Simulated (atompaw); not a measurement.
**lutetium: PAW (atompaw) pseudisation with PBE, scalar-relativistic reference atom.**

atompaw 4.2.0.5 was run on this input:

```
Lu 71
GGA-PBE scalarrelativistic loggrid 2001 logderivrange -6 5 276
6 6 5 4 0 0
6 1 0
5 2 1
0 0 0
c
c
c
c
v
v
c
c
c
v
v
c
c
v
c
2
3.00 2.15 2.10 2.75
n
n
y
0.85
n
custom polynom2 7 10 vanderbiltortho besselshape
3 0 troulliermartins
1.90
3.00
2.45
1.95
3.00
3.00
PWSCFOUT
UPFDX 0.0125d0 UPFXMIN -7.d0 UPFZMESH 71.d0
END
```

Command:

```bash
atompaw < Lu.input > Lu.log
```

The program printed (summary file):

```
[... start of the log left out ...]
   Valence                  :     -667.10396685483227

 PAW parameters:
       lmax =            2
         rc =    3.0138951107168253
        irc =         1520
   rc_shape =    2.1580596316952967
    rc_vloc =    2.1000098850248823
    rc_core =    2.7583016320216522
   Vloc: Norm-conserving Troullier-Martins with l= 3;e=   0.0000E+00
   Projector type: improved polynomial pseudization + Vanderbilt ortho.
   Bessel compensation charge shape zeroed at   2.1581E+00

 Number of basis functions     6
 No.   n  nodes  l      Energy         Cp coeff         Occ
  1    5    4    0   -0.4487773E+01  0.1281968E+00  0.2000000E+01
  2    6    5    0   -0.3424577E+00  0.6174650E+01  0.2000000E+01
  3    5    3    1   -0.2327090E+01 -0.9636130E+00  0.6000000E+01
  4    6    4    1   -0.9883397E-01  0.5208760E+01  0.0000000E+00
  5    5    2    2   -0.1285906E+00  0.1570523E+02  0.1000000E+01
  6  999    3    2    0.8500000E+00  0.1108426E+02  0.0000000E+00

 Eigenvalues of overlap operator (in the basis of projectors):
    1       -2.35499630E+00
    2       -1.24616389E+00
    3        3.71207726E+00
    4        5.79339068E+02
    5        7.01887585E+02
    6        6.64136315E+05

The overlap operator has at least one negative eigenvalue!
It might be not positive definite...
Program is stopping.
This probably means that your projectors are too similar
or that your PAW basis is incomplete.
Advice: try to change your input parameters (f.i. : reference energies).
```

The run stopped because the overlap operator built from these waves and projectors is not positive definite.

The run took about 17 s on one core of a shared server CPU.
